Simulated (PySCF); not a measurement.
C2H9BO, singlet, at a GFN2-xTB geometry; PySCF with CAMB3LYP/6-31G, polarisability by finite fields.

PySCF was given this input:
```python
from pyscf import gto, scf, dft

mol = gto.Mole()
mol.atom = '''
    B    -0.38951641    0.18300754    0.31977107
    H    -1.31194046    0.14607353    1.06109109
    C     1.03211998    0.53949961    1.00766988
    H     1.24757360   -0.07460530    1.88470320
    H     1.03614389    1.57095222    1.35059752
    H     1.87720620    0.43946483    0.32360502
    C    -0.65392244    0.91208447   -1.09423737
    H    -0.86884677    1.96744184   -0.94667683
    H    -1.50862483    0.49039239   -1.62091905
    H     0.20409887    0.86144324   -1.76733701
    O    -0.20781677   -1.47608313   -0.12908169
    H     0.33090313   -1.82377526    0.59021872
    H     0.33441745   -1.39326456   -0.92207953
'''
mol.basis = '6-31g'
mol.verbose = 4
mol.build()

mf = dft.RKS(mol)
mf.xc = 'camb3lyp'
mf.conv_tol = 1e-11
mf.kernel()
h0, z, done = mf.get_hcore(), mol.intor('int1e_r')[2], []
def energy(F):
    f = mf.copy()
    f.scf_summary = {}
    f.get_hcore = lambda *a: h0 + F * z
    e = f.kernel(mf.make_rdm1())
    done.append(f.converged)
    return e
F = 0.001
alpha = -(energy(F) + energy(-F) - 2 * mf.e_tot) / F**2
print('alpha_zz =', alpha)
```

### Question
Write the output that PySCF gives for this input, abridged.

### Answer

```
PySCF version 2.14.0

[INPUT] verbose = 4
[INPUT] num. atoms = 13
[INPUT] num. electrons = 34
[INPUT] charge = 0
[INPUT] spin (= nelec alpha-beta = 2S) = 0
[INPUT] symmetry False subgroup None
[INPUT] Mole.unit = angstrom
[INPUT] Symbol           X                Y                Z      unit          X                Y                Z       unit  Magmom
[...]
nuclear repulsion = 126.675279635941
number of shells = 38
number of NR pGTOs = 124
number of NR cGTOs = 54
basis = 6-31g
ecp = {}

******** <class 'pyscf.dft.rks.RKS'> ********
method = RKS
initial guess = minao
damping factor = 0
level_shift factor = 0
DIIS = <class 'pyscf.scf.diis.CDIIS'>
diis_start_cycle = 1
diis_space = 8
diis_damp = 0
SCF conv_tol = 1e-11
SCF conv_tol_grad = None
SCF max_cycles = 50
direct_scf = True
direct_scf_tol = 1e-13
XC library pyscf.dft.libxc version 7.1.2
    S. Lehtola, C. Steigemann, M. J. T. Oliveira, and M. A. L. Marques,  SoftwareX 7, 1–5 (2018)
XC functionals = camb3lyp
    T. Yanai, D. P. Tew, and N. C. Handy,  Chem. Phys. Lett. 393, 51 (2004)
radial grids:
    Treutler-Ahlrichs [JCP 102, 346 (1995); DOI:10.1063/1.469408] (M4) radial grids

becke partition: Becke, JCP 88, 2547 (1988); DOI:10.1063/1.454033
pruning grids: <function nwchem_prune>
grids dens level: 3
symmetrized grids: False
atomic radii adjust function: <function treutler_atomic_radii_adjust>
small_rho_cutoff = 0
Set gradient conv threshold to 3.16228e-06
Initial guess from minao.
tot grids = 144640
init E= -181.730969954365
[...]
cycle= 1 E= -181.469791771354  delta_E= 0.261  |g|= 0.555  |ddm|= 2.76
[...]
cycle= 2 E= -181.491175807559  delta_E= -0.0214  |g|= 0.519  |ddm|= 0.91
[...]
cycle= 3 E= -181.546095734309  delta_E= -0.0549  |g|= 0.0607  |ddm|= 0.398
[...]
cycle= 4 E= -181.546687518329  delta_E= -0.000592  |g|= 0.0275  |ddm|= 0.0595
[...]
cycle= 5 E= -181.546862241743  delta_E= -0.000175  |g|= 0.00238  |ddm|= 0.0235
[...]
cycle= 6 E= -181.546864269711  delta_E= -2.03e-06  |g|= 0.000654  |ddm|= 0.00488
[...]
cycle= 7 E= -181.546864434462  delta_E= -1.65e-07  |g|= 0.000114  |ddm|= 0.0012
[...]
cycle= 8 E= -181.546864440391  delta_E= -5.93e-09  |g|= 1.52e-05  |ddm|= 0.000293
[...]
cycle= 9 E= -181.54686444059  delta_E= -1.99e-10  |g|= 2.78e-06  |ddm|= 6.82e-05
[...]
cycle= 10 E= -181.546864440596  delta_E= -6.14e-12  |g|= 1.15e-06  |ddm|= 9.57e-06
[...]
Extra cycle  E= -181.546864440596  delta_E= -1.14e-13  |g|= 9.44e-07  |ddm|= 2.32e-06
converged SCF energy = -181.546864440596

******** <class 'pyscf.dft.rks.RKS'> ********
method = RKS
initial guess = minao
damping factor = 0
level_shift factor = 0
DIIS = <class 'pyscf.scf.diis.CDIIS'>
diis_start_cycle = 1
diis_space = 8
diis_damp = 0
SCF conv_tol = 1e-11
SCF conv_tol_grad = None
SCF max_cycles = 50
direct_scf = True
direct_scf_tol = 1e-13
XC library pyscf.dft.libxc version 7.1.2
    S. Lehtola, C. Steigemann, M. J. T. Oliveira, and M. A. L. Marques,  SoftwareX 7, 1–5 (2018)
XC functionals = camb3lyp
    T. Yanai, D. P. Tew, and N. C. Handy,  Chem. Phys. Lett. 393, 51 (2004)
radial grids:
    Treutler-Ahlrichs [JCP 102, 346 (1995); DOI:10.1063/1.469408] (M4) radial grids

becke partition: Becke, JCP 88, 2547 (1988); DOI:10.1063/1.454033
pruning grids: <function nwchem_prune>
grids dens level: 3
symmetrized grids: False
atomic radii adjust function: <function treutler_atomic_radii_adjust>
small_rho_cutoff = 0
Overwritten attributes  get_hcore  of <class 'pyscf.dft.rks.RKS'>
Set gradient conv threshold to 3.16228e-06
init E= -181.546563532415
[...]
cycle= 1 E= -181.546582968137  delta_E= -1.94e-05  |g|= 0.00138  |ddm|= 0.0251
[...]
cycle= 2 E= -181.54658362268  delta_E= -6.55e-07  |g|= 0.00055  |ddm|= 0.00389
[...]
cycle= 3 E= -181.546583693775  delta_E= -7.11e-08  |g|= 0.000267  |ddm|= 0.000897
[...]
cycle= 4 E= -181.54658370889  delta_E= -1.51e-08  |g|= 5.49e-05  |ddm|= 0.000245
[...]
cycle= 5 E= -181.546583709546  delta_E= -6.55e-10  |g|= 2.26e-05  |ddm|= 9.71e-05
[...]
cycle= 6 E= -181.546583709666  delta_E= -1.21e-10  |g|= 1.85e-06  |ddm|= 2.49e-05
[...]
cycle= 7 E= -181.546583709667  delta_E= -1.08e-12  |g|= 5.88e-07  |ddm|= 5.15e-06
[...]
Extra cycle  E= -181.546583709668  delta_E= -9.09e-13  |g|= 3.42e-07  |ddm|= 1.36e-06
converged SCF energy = -181.546583709668

******** <class 'pyscf.dft.rks.RKS'> ********
method = RKS
initial guess = minao
damping factor = 0
level_shift factor = 0
DIIS = <class 'pyscf.scf.diis.CDIIS'>
diis_start_cycle = 1
diis_space = 8
diis_damp = 0
SCF conv_tol = 1e-11
SCF conv_tol_grad = None
SCF max_cycles = 50
direct_scf = True
direct_scf_tol = 1e-13
XC library pyscf.dft.libxc version 7.1.2
    S. Lehtola, C. Steigemann, M. J. T. Oliveira, and M. A. L. Marques,  SoftwareX 7, 1–5 (2018)
XC functionals = camb3lyp
    T. Yanai, D. P. Tew, and N. C. Handy,  Chem. Phys. Lett. 393, 51 (2004)
radial grids:
    Treutler-Ahlrichs [JCP 102, 346 (1995); DOI:10.1063/1.469408] (M4) radial grids

becke partition: Becke, JCP 88, 2547 (1988); DOI:10.1063/1.454033
pruning grids: <function nwchem_prune>
grids dens level: 3
symmetrized grids: False
atomic radii adjust function: <function treutler_atomic_radii_adjust>
small_rho_cutoff = 0
Set gradient conv threshold to 3.16228e-06
init E= -181.547165348778
[...]
cycle= 1 E= -181.547184788336  delta_E= -1.94e-05  |g|= 0.00138  |ddm|= 0.0251
[...]
cycle= 2 E= -181.547185441489  delta_E= -6.53e-07  |g|= 0.000557  |ddm|= 0.00388
[...]
cycle= 3 E= -181.547185513374  delta_E= -7.19e-08  |g|= 0.000271  |ddm|= 0.000897
[...]
cycle= 4 E= -181.547185528861  delta_E= -1.55e-08  |g|= 5.48e-05  |ddm|= 0.000246
[...]
cycle= 5 E= -181.547185529515  delta_E= -6.54e-10  |g|= 2.26e-05  |ddm|= 9.73e-05
[...]
cycle= 6 E= -181.547185529637  delta_E= -1.22e-10  |g|= 1.83e-06  |ddm|= 2.51e-05
[...]
cycle= 7 E= -181.547185529638  delta_E= -1.31e-12  |g|= 5.86e-07  |ddm|= 5.13e-06
[...]
Extra cycle  E= -181.547185529638  delta_E= 1.14e-13  |g|= 3.44e-07  |ddm|= 1.36e-06
converged SCF energy = -181.547185529638
alpha_zz = 40.35811400626699
```
